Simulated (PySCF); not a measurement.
## Mayer bond orders and bond lengths

Species: C4H7N2P.
SMILES with atom numbers: `[CH3:1][c:2]1[p:3][cH:4][n:5][n:6]1[CH3:7]` (hydrogens: H8, H9, H10 on C1; H11 on C4; H12, H13, H14 on C7)

Cartesian coordinates in Å at the GFN2-xTB level; atoms count from 1:
```
atom  x, y, z in Å
C1    -1.4200   -1.0812   -0.4545
C2     0.0243   -0.7429   -0.3398
P3     1.3911   -1.7008   -0.8125
C4     2.3702   -0.3641   -0.2318
N5     1.7117    0.6554    0.2500
N6     0.4096    0.4376    0.1867
C7    -0.4775    1.4574    0.6739
H8    -1.5298   -2.0662   -0.9004
H9    -1.8970   -1.0874    0.5268
H10   -1.9418   -0.3548   -1.0796
H11    3.4445   -0.3234   -0.2429
H12    0.1379    2.2803    1.0307
H13   -1.1342    1.8118   -0.1231
H14   -1.0898    1.0777    1.4942
```

Bond orders from the PBE0/pcSseg-1 density (PySCF). Geometry: GFN2-xTB; no solvent, vibrations or thermal averaging.

Task: How far do the computed orders between heavy atoms stray from the drawn ones?

Result: The largest departure is 0.325, at N6–C2 (drawn aromatic, 1.175), counting aromatic bonds as 1.5. The bonds drawn aromatic range from 1.18 to 1.56.

Task: Set the Mayer orders of the bonds between heavy atoms beside their lengths.

Result: 
```json
{"bond": "C1–C2", "drawn as": "single", "length (Å)": "1.488", "Mayer order": "1.065"}
{"bond": "C2–P3", "drawn as": "aromatic", "length (Å)": "1.735", "Mayer order": "1.368"}
{"bond": "P3–C4", "drawn as": "aromatic", "length (Å)": "1.756", "Mayer order": "1.241"}
{"bond": "C4–N5", "drawn as": "aromatic", "length (Å)": "1.306", "Mayer order": "1.564"}
{"bond": "N5–N6", "drawn as": "aromatic", "length (Å)": "1.322", "Mayer order": "1.192"}
{"bond": "N6–C7", "drawn as": "single", "length (Å)": "1.437", "Mayer order": "0.907"}
{"bond": "N6–C2", "drawn as": "aromatic", "length (Å)": "1.349", "Mayer order": "1.175"}
```

Bonds between the same two heavy elements. C–P: lowest P3–C4 (1.241, 1.756 Å), highest C2–P3 (1.368, 1.735 Å). C–N: lowest N6–C7 (0.907, 1.437 Å), highest C4–N5 (1.564, 1.306 Å).

Task: And the bonds to hydrogen?

Result: C–H: 0.94 to 0.96 (7 bonds).

Task: Sum the orders of all bonds at each heavy atom with more than one neighbour and set the sums beside the valence in the SMILES.

Result: C1 3.898 (drawn 4), C2 3.608 (drawn 4), P3 2.609 (drawn 3), C4 3.761 (drawn 4), N5 2.756 (drawn 3), N6 3.274 (drawn 3), C7 3.775 (drawn 4). Orders between atoms that aren't bonded are not in these sums.

For a closed shell the Mayer order of atoms A and B is Σ (PS)μν (PS)νμ over the basis functions μ on A and ν on B, with P the density and S the overlap matrix.

These values come from a run that also computed NMR shieldings. Hardware: one thread, Arm Neoverse V2, no GPU, shared host. Cost: 16 s of wall time.
